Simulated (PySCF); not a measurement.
**PySCF run on At²⁺**

File input.py (PySCF 2.14):

```python
from pyscf import gto, scf

mol = gto.M(
    atom='At 0 0 0',
    basis='def2-svpd',
    ecp={'At': 'def2-svpd'},
    charge=2,
    spin=3,
    verbose=4,
)
mf = scf.UHF(mol)
mf.kernel()
mf.mulliken_pop()
mf.dip_moment()
print('orbital energies (hartree):', [e[max(0, n-3):n+3].round(4) for e, n in zip(mf.mo_energy, mol.nelec)])
```

```bash
$ OMP_NUM_THREADS=1 python input.py
```

The log (some set-up lines and the per-cycle HOMO/LUMO lines with their warnings removed):

```
PySCF version 2.14.0

[INPUT] verbose = 4
[INPUT] num. atoms = 1
[INPUT] num. electrons = 23
[INPUT] charge = 2
[INPUT] spin (= nelec alpha-beta = 2S) = 3
[INPUT] symmetry False subgroup None
[INPUT] Mole.unit = angstrom
[INPUT] Symbol           X                Y                Z      unit          X                Y                Z       unit  Magmom
[INPUT]  1 At     0.000000000000   0.000000000000   0.000000000000 AA    0.000000000000   0.000000000000   0.000000000000 Bohr   0.0

nuclear repulsion = 0
number of shells = 13
number of NR pGTOs = 70
number of NR cGTOs = 35
basis = def2-svpd
ecp = {'At': 'def2-svpd'}

******** <class 'pyscf.scf.uhf.UHF'> ********
method = UHF
initial guess = minao
damping factor = 0
level_shift factor = 0
DIIS = <class 'pyscf.scf.diis.CDIIS'>
diis_start_cycle = 1
diis_space = 8
diis_damp = 0
SCF conv_tol = 1e-09
SCF conv_tol_grad = None
SCF max_cycles = 50
direct_scf = True
direct_scf_tol = 1e-13
number electrons alpha = 13  beta = 10
Set gradient conv threshold to 3.16228e-05
init E= -228.238008718643

cycle= 1 E= -260.219230561536  delta_E=  -32  |g|= 0.887  |ddm|= 8.42
cycle= 2 E= -260.410117067262  delta_E= -0.191  |g|= 0.143  |ddm|= 1.73
cycle= 3 E= -260.412956502757  delta_E= -0.00284  |g|= 0.00793  |ddm|= 0.172
cycle= 4 E= -260.412989646787  delta_E= -3.31e-05  |g|= 0.0014  |ddm|= 0.025
cycle= 5 E= -260.412991474168  delta_E= -1.83e-06  |g|= 0.00015  |ddm|= 0.00871
cycle= 6 E= -260.412991494219  delta_E= -2.01e-08  |g|= 1.7e-05  |ddm|= 0.000768
cycle= 7 E= -260.412991494469  delta_E= -2.5e-10  |g|= 6.37e-07  |ddm|= 7.26e-05
Extra cycle  E= -260.412991494469  delta_E= -3.41e-13  |g|= 1.44e-07  |ddm|= 1.24e-06
converged SCF energy = -260.412991494469  <S^2> = 3.7529807  2S+1 = 4.0014901
 ** Mulliken pop       alpha | beta **
pop of  0 At 5s        1.42386 | 1.42450
pop of  0 At 6s       -0.38066 | -0.37965
pop of  0 At 7s        0.71917 | 0.77886
pop of  0 At 8s        0.25430 | 0.17714
pop of  0 At 9s       -0.01668 | -0.00085
pop of  0 At 5px       0.51338 | 0.55832
pop of  0 At 5py       0.51338 | 0.55832
pop of  0 At 5pz       0.51338 | 0.55832
pop of  0 At 6px       0.50146 | 0.44127
pop of  0 At 6py       0.50146 | 0.44127
pop of  0 At 6pz       0.50146 | 0.44127
pop of  0 At 7px       0.68283 | 0.00042
[23 lines left out]
In total            13.00000 | 10.00000
 ** Mulliken atomic charges   ( Nelec_alpha | Nelec_beta ) **
charge of  0At =      2.00000  (    13.00000     10.00000 )

WARN: System has nonzero charge 2; the dipole moment is origin-dependent.
Location of origin: [0. 0. 0.]

Dipole moment(X, Y, Z, Debye): -0.00000, -0.00000,  0.00000
orbital energies (hartree): [array([-1.0512, -1.0512, -1.0512, -0.3179, -0.2694, -0.2694]), array([-2.5028, -2.5028, -1.4216, -0.5907, -0.5907, -0.5907])]
```

In short: E(SCF) = -260.412991 Eh, 7 cycles, ⟨S²⟩ = 3.753.

Hardware: Intel Xeon Platinum 8488C, 1 thread, shared host. Wall time 0.86 s.

No search for the lowest solution was made.
